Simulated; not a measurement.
The numbers below are computed, except where a source is named.
The nuclear charge of the plutonium ion Pu2+ is varied continuously with 92 electrons held in [Rn] 5f6. Code: a radial shooting solver on a logarithmic mesh with Libxc functionals. Model: Dirac Kohn-Sham, PBE, spin-unpolarised, spherical densities, point nucleus; open shells are shared between the two j in proportion to 2j + 1. By the Hellmann-Feynman theorem dE/dZ = E(electron-nucleus)/Z, the electronic potential at the nucleus.

| Z | E (hartree) | E(electron-nucleus)/Z (hartree) | HOMO | e(HOMO) (eV) | <r> HOMO (bohr) |
|---|---|---|---|---|---|
| 93.5 | -29283.2674 | -812.230 | 5f7/2 | -8.669 | 1.533 |
| 93.6 | -29364.5691 | -813.804 | 5f7/2 | -9.785 | 1.505 |
| 93.7 | -29446.0283 | -815.380 | 5f7/2 | -10.942 | 1.479 |
| 93.8 | -29527.6451 | -816.957 | 5f7/2 | -12.135 | 1.456 |
| 93.9 | -29609.4197 | -818.536 | 5f7/2 | -13.363 | 1.434 |
| 94 | -29691.3524 | -820.118 | 5f7/2 | -14.624 | 1.414 |
| 94.1 | -29773.4433 | -821.701 | 5f7/2 | -15.916 | 1.395 |
| 94.2 | -29855.6927 | -823.287 | 5f7/2 | -17.238 | 1.377 |
| 94.3 | -29938.1007 | -824.875 | 5f7/2 | -18.588 | 1.360 |
| 94.4 | -30020.6677 | -826.465 | 5f7/2 | -19.965 | 1.344 |
| 94.5 | -30103.3939 | -828.058 | 5f7/2 | -21.368 | 1.329 |
| 94.6 | -30186.2794 | -829.653 | 5f7/2 | -22.797 | 1.315 |
| 94.7 | -30269.3246 | -831.251 | 5f7/2 | -24.250 | 1.301 |
| 94.8 | -30352.5297 | -832.851 | 5f7/2 | -25.728 | 1.288 |
| 94.9 | -30435.8950 | -834.454 | 5f7/2 | -27.228 | 1.275 |
| 95 | -30519.4207 | -836.060 | 5f7/2 | -28.751 | 1.263 |

The central difference of E at Z = 94 is -820.118 hartree, to compare with the third column; the second derivative is -15.8 hartree.

Cost: 16 timed runs behind this took 0.29 to 0.32 s of wall time each (median 0.29 s), on one thread (processor not recorded).
